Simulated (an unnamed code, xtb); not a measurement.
PBE against B3LYP (VWN5) for C2H7NSi (SMILES [H]/N=C\[SiH2]C), multiplicity 1. Each level is taken at its own relaxed geometries (xtb for GFN2-xTB; the unnamed code for the rest; where no basis is named, def2-TZVP; DFT functionals carry a dispersion term only where D3 is named).

The structure compared is the lowest at B3LYP (VWN5) among those that both levels reach and that pass the checks made (modes over 15 cm⁻¹, clear bonding, no singlet with degenerate open orbitals and, where defined, T1 under 0.022 for singlets or 0.03 for open shells and <S²> within 0.1 of the pure value). Its geometry at B3LYP (VWN5):

```xyz
11

H      2.6342     0.3771     0.1995
N      2.4392    -0.0706    -0.7013
C      1.2414    -0.4995    -0.7570
Si    -0.0823    -0.3607     0.5978
C     -1.5831     0.5918    -0.0069
H      0.9668    -0.9936    -1.6988
H     -0.4889    -1.7293     1.0095
H      0.5629     0.3217     1.7494
H     -1.3122     1.6076    -0.3014
H     -2.0384     0.0989    -0.8689
H     -2.3396     0.6566     0.7783
```
Charge 0, spin multiplicity 1.

```json
[
 {"quantity": "[H]/N=[SiH]\\CC (Cs) above [H]/N=C\\[SiH2]C (C1) (kcal/mol)", "GFN2-xTB": "-26.7", "PBE": "-0.5", "B3LYP (VWN5)": "1.4", "PBE − B3LYP (VWN5)": "-1.9"},
 {"quantity": "mean C–H bond (Å)", "GFN2-xTB": "1.088", "PBE": "1.101", "B3LYP (VWN5)": "1.094", "PBE − B3LYP (VWN5)": "+0.008"},
 {"quantity": "mean C–Si bond (Å)", "GFN2-xTB": "1.902", "PBE": "1.893", "B3LYP (VWN5)": "1.888", "PBE − B3LYP (VWN5)": "+0.005"},
 {"quantity": "mean N–C bond (Å)", "GFN2-xTB": "1.259", "PBE": "1.283", "B3LYP (VWN5)": "1.274", "PBE − B3LYP (VWN5)": "+0.009"},
 {"quantity": "mean N–H bond (Å)", "GFN2-xTB": "1.021", "PBE": "1.035", "B3LYP (VWN5)": "1.025", "PBE − B3LYP (VWN5)": "+0.010"},
 {"quantity": "mean Si–H bond (Å)", "GFN2-xTB": "1.468", "PBE": "1.500", "B3LYP (VWN5)": "1.486", "PBE − B3LYP (VWN5)": "+0.014"},
 {"quantity": "highest mode (cm⁻¹)", "GFN2-xTB": "3284", "PBE": "3270", "B3LYP (VWN5)": "3366", "PBE − B3LYP (VWN5)": "-97"},
 {"quantity": "harmonic zero-point energy (kcal/mol)", "GFN2-xTB": "51.89", "PBE": "51.50", "B3LYP (VWN5)": "53.03", "PBE − B3LYP (VWN5)": "-1.53"}
]
```

Rows whose sign PBE reverses: [H]/N=[SiH]\CC (Cs) above [H]/N=C\[SiH2]C (C1).

Energy differences are electronic, without zero-point terms. The ab initio and DFT runs are restricted. Only some starts were tried; other isomers or loose complexes may lie lower. Modes are matched by rank, not by symmetry. 

B3LYP (VWN5) is itself an approximate functional, so these are differences between two approximations. Differences are taken before rounding.
Bonds are judged by distance (1.2 times the sum of covalent radii, 1.32 for bridging hydrogen, 1.5 where pieces are held stiffly; atoms across a flat four-ring of two O, N, S or halogen bridges, and doubly bridged s-block atoms, are not joined).
